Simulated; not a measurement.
Results of a calculation; reference values are marked as such.
Pa IV, configuration [Rn] 5f1 6d1 (not the ground configuration).

Code: a radial shooting solver on a logarithmic mesh with Libxc functionals. Model: non-relativistic Kohn-Sham, SCAN, spin-polarised, spherical densities, point nucleus; open shells are filled with parallel spins first (spin-orbit coupling, left out, can overturn this in heavy ions); meta-GGA in the generalised Kohn-Sham scheme; relativity is left out, which matters for an element this heavy.

Energy parts (hartree):
total: -25011.2182
kinetic: 25006.2094
electron-nucleus: -59242.0726
Hartree: 9652.8412
exchange-correlation: -428.1962

Orbitals (lengths in bohr, moments of r in powers of bohr; r(90%) holds 90 % of the orbital's charge):
orbital	occ.	eigenvalue (hartree)	<r>	r(90%)
1s down	1	-3613.084	0.01662	0.0295
1s up	1	-3613.084	0.01662	0.0295
2s up	1	-626.7062	0.06955	0.106
2s down	1	-626.7053	0.06955	0.106
2p up	3	-605.9191	0.05868	0.0946
2p down	3	-605.9183	0.05868	0.0946
3s up	1	-158.4702	0.1733	0.252
3s down	1	-158.4661	0.1733	0.252
3p up	3	-148.2573	0.1645	0.244
3p down	3	-148.2533	0.1645	0.244
3d up	5	-129.2262	0.1428	0.220
3d down	5	-129.2225	0.1428	0.220
4s up	1	-40.67102	0.3702	0.527
4s down	1	-40.66881	0.3702	0.527
4p up	3	-35.95480	0.3703	0.533
4p down	3	-35.95212	0.3703	0.533
4d up	5	-27.22076	0.3676	0.542
4d down	5	-27.21691	0.3676	0.542
4f up	7	-15.24523	0.3561	0.550
4f down	7	-15.23916	0.3560	0.550
5s up	1	-9.67625	0.7700	1.08
5s down	1	-9.65278	0.7695	1.08
5p up	3	-7.86718	0.8042	1.14
5p down	3	-7.84120	0.8036	1.14
5d up	5	-4.72867	0.8978	1.30
5d down	5	-4.69675	0.8968	1.30
6s up	1	-2.22082	1.683	2.38
6s down	1	-2.18659	1.684	2.38
6p up	3	-1.69364	1.859	2.64
6p down	3	-1.65600	1.855	2.64
5f up	1	-1.25507	1.289	2.02
6d up	1	-0.90884	2.415	3.51

The highest occupied level is 6d up at -24.731 eV. The density falls to 0.001 e/bohr^3 at r = 3.84 bohr. Summed over all electrons, <r^2> = 58.11 bohr^2, which gives a Langevin (diamagnetic) susceptibility term of -46 x 10^-6 cm^3/mol. Virial ratio -V/T = 2.00020.

Empty levels of this run are not shown, since the potential may be unsettled where no density lies.

Cost: the calculation behind this took 0.28 s on one thread (processor not recorded).
